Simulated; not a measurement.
C2H3BN, SMILES `C[B-]C#N` (lower triplet) (charge -1, multiplicity 3). This triplet lies 0.10 eV below the relaxed singlet at the level B3LYP/aug-cc-pVTZ // B3LYP-D3(BJ)/def2-TZVPD.

These are r2SCAN0/aug-cc-pVTZ // B3LYP-D3(BJ)/def2-TZVPD values and carry that method's errors.

Input:
```yaml
crystal:
  periodic: [false, false, false]
  atoms:
    - { symbol: C, position_ang: [-1.009779, 0.028608, -0.027217] }
    - { symbol: B, position_ang: [0.431951, -0.586835, -0.238236] }
    - { symbol: C, position_ang: [1.810983, -0.157862, 0.00274] }
    - { symbol: N, position_ang: [2.949184, 0.129736, 0.172303] }
    - { symbol: H, position_ang: [-1.153859, 0.969068, -0.583771] }
    - { symbol: H, position_ang: [-1.808839, -0.644472, -0.355205] }
    - { symbol: H, position_ang: [-1.219642, 0.261755, 1.029387] }
basis:
  gaussian: { orbitals: aug-cc-pVTZ }
hamiltonian:
  xc: r2scan0
total_charge: -1
magnetization:
  spin_polarized: true
  initial_magnetization: 2
```

Output:

```
Functional definition: r2SCAN0
1026 factors; their error is unknown
mean field evaluation 1: about -4282.3288 eV, gradient 2.8e1 eV
mean field evaluation 2: about -4281.3632 eV, gradient 3.2e1 eV
mean field evaluation 4: about -4286.3327 eV, gradient 2.7e0 eV
mean field evaluation 8: about -4286.3866 eV, gradient 1.9e-1 eV
mean field evaluation 16: about -4286.3675 eV, gradient 1.1e-3 eV
mean field -4286.36745060 eV, -157.5210984053 hartree, gradient 8.5e-5 eV, S^2 2.041015; 0 other end points of the search recorded, 0 dependent functions left out
reference -4286.36749173 eV, -157.5210999169 hartree; 15, 13 occupied and 238, 240 virtual orbitals, 1026 factors
Total energy: -4286.36749173 eV, -157.5210999169 hartree
```
